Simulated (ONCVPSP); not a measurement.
# Scattering properties, ONCV potential for silicon (Si)

```
Element                 : silicon (Si)
Generator               : ONCVPSP 4.0.1
Type                    : optimised norm-conserving Vanderbilt (ONCV)
Functional              : PBE
Relativity              : scalar-relativistic
Frozen core             : [Ne]
Valence charge          : 4
Reference configuration : 3s2 3p2
Partial waves           : 3s: rc 1.60 bohr, ncon 3, nbas 7, qcut 3.7 1/bohr, 1 projector; 3p: rc 1.70 bohr, ncon 4, nbas 8, qcut 5.4 1/bohr, 2 projectors, debl 2.4 Ha; d scattering state at 0.1 Ha: rc 1.45 bohr, ncon 3, nbas 7, qcut 6.3 1/bohr, 2 projectors, debl 1.9 Ha
Local potential         : polynomial inside 1.00 bohr (lpopt 5, dvloc0 0 Ha)
Core correction         : none
```

The phase is arctan(r·R′/R) of the radial function R(r), unwrapped; energies in Ha, scanned from -2 to 5 Ha. A pole is an energy at which the radial function vanishes at the test radius. The pseudo phase is shifted by a multiple of π to meet the all-electron one at the reference energy, and phase errors are pseudo minus all-electron; the curves can meet again beyond the range given. Levels narrower than the energy grid can be missing from the lists of poles.

For each channel, where are the poles, and over which energies does the pseudopotential scatter like the atom?

```
channel  radius (bohr)  reference energy (Ha)  poles, all-electron  poles, pseudo  unbroken range about the reference energy with phases within 0.05 rad  phase error 1 Ha above the reference energy (rad)
      s           1.63                  -0.40                 2.67     0.15, 3.08                                                              below 0.0                                             -3.069
      p           1.73                  -0.15                 2.51           2.51                                                              below 4.2                                             -0.001
      d           1.47                   0.10                 3.61           3.61                                                        the whole range                                             -0.000
```

Note: no bound ghost flagged; GHOST(+) flagged for s at 4.2 eV.

Phases in the d channel:

| E (Ha) | all-electron | pseudo |
| --- | --- | --- |
| -1.98 | 1.119 | 1.119 |
| -1.62 | 1.067 | 1.067 |
| -1.26 | 0.997 | 0.997 |
| -0.90 | 0.900 | 0.900 |
| -0.54 | 0.757 | 0.757 |
| -0.18 | 0.537 | 0.537 |
| 0.18 | 0.200 | 0.200 |
| 0.54 | -0.242 | -0.242 |
| 0.90 | -0.660 | -0.660 |
| 1.26 | -0.957 | -0.957 |
| 1.62 | -1.149 | -1.150 |
| 1.98 | -1.279 | -1.279 |
| 2.34 | -1.371 | -1.371 |
| 2.70 | -1.441 | -1.441 |
| 3.06 | -1.498 | -1.498 |
| 3.42 | -1.547 | -1.547 |
| 3.78 | -1.592 | -1.592 |
| 4.14 | -1.635 | -1.636 |
| 4.50 | -1.680 | -1.681 |
| 4.86 | -1.730 | -1.732 |

Cost: the ONCVPSP run behind this took 3.2 s on one thread (processor not recorded).
